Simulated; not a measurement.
Reactions of `[CH3][Ge]([CH3])([F])[F]`.

Calculated with an electronic-structure code (gas phase, PBE0-D4/def2-TZVP geometries, no zero-point term in ΔE). CCSD(T)/CBS is the MP2 limit (def2-TZVPP, def2-QZVPP) plus CCSD(T) − MP2 in def2-TZVPP, frozen cores. Double bonds are as drawn, so ΔE can hold a change between cis and trans. Functionals use def2-TZVPP. Elements past krypton have def2 core potentials. For Ge, Se, W outer-core shells are correlated without core-valence functions, which leaves a few kJ/mol of doubt a bond. Scalar relativity is left out up to krypton. One conformer a species, not always the lowest.

```json
{"reaction": "`[CH3][Ge]([CH3])([F])[F]` + `[NH2][W]([OH])(=[S])=[S]` → `C[O][W]([NH2])(=[S])=[S]` + `[CH3][GeH]([F])[F]`", "ωB97M-V (eV)": "0.94", "PBE-D4 (eV)": "0.89"}
{"reaction": "`[CH3][Ge]([CH3])([F])[F]` + acetic acid → `COC(C)=O` + `[CH3][GeH]([F])[F]`", "ωB97M-V (eV)": "0.94", "PBE-D4 (eV)": "0.93"}
{"reaction": "`[CH3][Ge]([CH3])([F])[F]` + `[OH][AlH][SiH3]` → `C[SiH2][AlH][OH]` + `[CH3][GeH]([F])[F]`", "ωB97M-V (eV)": "0.12", "PBE-D4 (eV)": "0.11"}
{"reaction": "`[CH3][Ge]([CH3])([F])[F]` + `C/N=C/[SeH]` → `C/N=C\\[Se]C` + `[CH3][GeH]([F])[F]`", "ωB97M-V (eV)": "0.44", "PBE-D4 (eV)": "0.36"}
```

Problem. Give the CCSD(T)/CBS values in the same order. (Best estimate.)

Solution. The calculation gave: 0.97, 0.97, 0.15, 0.42 eV.

Largest T1 diagnostic: 0.022, for `[NH2][W]([OH])(=[S])=[S]`.

Wall-clock times of runs on species here (8 to 12 atoms): PBE-D4/def2-TZVPP single point (10 runs), 1.1 to 3.3 s each; CCSD(T)/def2-TZVPP single point (10 runs), 15 s to 10 min each. They ran on 2 to 8 threads of various AMD EPYC, Arm Neoverse and Intel Xeon processors (where recorded). Some hosts were shared with other jobs. The program was a development build.
